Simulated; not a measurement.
Computed with an electronic-structure code on PBE0-D4/def2-TZVP structures; ΔE is electronic, products minus reactants. CBS: MP2 limit from def2 TZ/QZ plus the TZ coupled-cluster correction, frozen cores. DFT in def2-TZVPP. For Ga, Ge outer-core shells are correlated without core-valence functions, which leaves a few kJ/mol of doubt a bond. Scalar relativity is left out up to krypton.

Reaction (redistribution): `C[N]([SiH3])[GaH2]` + `C[CH]1[S][GeH2]1` → `[SiH3][CH]1[S][GeH2]1` + `C[N](C)[GaH2]`

Question: Is it downhill or uphill in electronic energy at CCSD(T)/CBS, and by how much? (Best estimate.)

Answer: Computed: Uphill: ΔE = +72.0 kJ/mol.

Question: What do these levels give: r2SCAN-D4, PBE, r2SCAN, PBE0, HF/CBS(def2), MP2/CBS(def2)? (An estimate is asked.)

Answer: Computed: r2SCAN-D4 70.1, PBE 63.8, r2SCAN 70.0, PBE0 67.6, HF/CBS(def2) 79.1, MP2/CBS(def2) 75.0 kJ/mol.

Largest T1 diagnostic among the species: 0.015.

In def2-TZVPP, CCSD(T) changes the Hartree–Fock value by −7.0 kJ/mol (the triples alone add −1.3 kJ/mol) and MP2 changes it by −4.0 kJ/mol. From PBE to PBE0 (25 % exact exchange), in def2-TZVPP and without D4, ΔE moves by +3.8 kJ/mol.

Wall-clock times of runs on species here (10 to 12 atoms): PBE0-D4/def2-TZVPP single point (4 runs), 3.2 to 4.7 s each; CCSD(T)/def2-TZVPP single point (4 runs), 2.4 to 3.5 min each. They ran on 4 threads of Arm Neoverse V1 or Arm Neoverse V2. The hosts were shared, so the times are rough. The program was a development build.
